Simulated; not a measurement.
Ionisation ladder of erbium, from Er22+ to Er43+. Each ion is in the ground configuration listed by NIST, and IE = E(next ion) - E(this ion). Calculated with a radial shooting solver on a logarithmic mesh with Libxc functionals: Dirac Kohn-Sham, PBE, spin-unpolarised, spherical densities, point nucleus; open shells are shared between the two j in proportion to 2j + 1.

species      configuration  E (hartree)  IE, Delta-SCF (eV)  <r> HOMO (bohr)  IE, NIST (eV)       kind  error (eV)
Er22+            [Kr] 4d10  -12910.9993              774.32            0.524            770     theory        +4.3
Er23+             [Kr] 4d9  -12882.5437              817.26            0.518            810     theory        +7.3
Er24+             [Kr] 4d8  -12852.5098              860.84            0.513            853     theory        +7.8
Er25+             [Kr] 4d7  -12820.8743              905.05            0.508            899     theory        +6.0
Er26+             [Kr] 4d6  -12787.6144              949.87            0.503            943     theory        +6.9
Er27+             [Kr] 4d5  -12752.7073              995.29            0.498            989     theory        +6.3
Er28+             [Kr] 4d4  -12716.1309              1041.3            0.493           1046     theory        -4.7
Er29+             [Kr] 4d3  -12677.8635              1087.9            0.489           1092     theory        -4.1
Er30+             [Kr] 4d2  -12637.8835              1135.1            0.484           1142     theory        -6.9
Er31+             [Kr] 4d1  -12596.1703              1182.8            0.480           1188     theory        -5.2
Er32+                 [Kr]  -12552.7036              1393.1            0.478           1370     theory       +23.1
Er33+    [Ar] 3d10 4s2 4p5  -12501.5091              1441.8            0.474           1416     theory       +25.8
Er34+    [Ar] 3d10 4s2 4p4  -12448.5244              1490.8            0.471           1468     theory       +22.8
Er35+    [Ar] 3d10 4s2 4p3  -12393.7387              1540.1            0.468           1516     theory       +24.1
Er36+    [Ar] 3d10 4s2 4p2  -12337.1428              1589.5            0.465           1625     theory       -35.5
Er37+    [Ar] 3d10 4s2 4p1  -12278.7293              1639.1            0.462           1678     theory       -38.9
Er38+        [Ar] 3d10 4s2  -12218.4924              1814.9            0.444           1803     theory       +11.9
Er39+        [Ar] 3d10 4s1  -12151.7974              1866.3            0.441         1858.5  semi-emp.        +7.8
Er40+            [Ar] 3d10  -12083.2119              3175.6            0.199           3157     theory       +18.6
Er41+             [Ar] 3d9  -11966.5126              3290.8            0.197           3265     theory       +25.8
Er42+             [Ar] 3d8  -11845.5797              3407.4            0.195           3381     theory       +26.4
Er43+             [Ar] 3d7  -11720.3584              3525.6            0.194           3505     theory       +20.6

Reference values: NIST Atomic Spectra Database (exp. = measured, semi-emp. = semi-empirical, theory = theoretical value adopted there). The ionisation energy per charge of the ion left behind rises most, in proportion, at Er40+ ([Ar] 3d10), from 46.658 to 77.452 eV. Spin polarisation and multiplet splitting are left out, so open shells lie too high by an amount that depends on their filling. Sharing an open shell by 2j + 1 raises it above the true ground level by a part of the spin-orbit splitting, which enters the differences from NIST.

Beside tabulated values, note that spin-unpolarised runs miss the spin-polarisation part of the exchange energy of open shells.

Timing: 23 timed runs behind this took 0.08 to 0.13 s of wall time each (median 0.12 s), on one thread (processor not recorded).
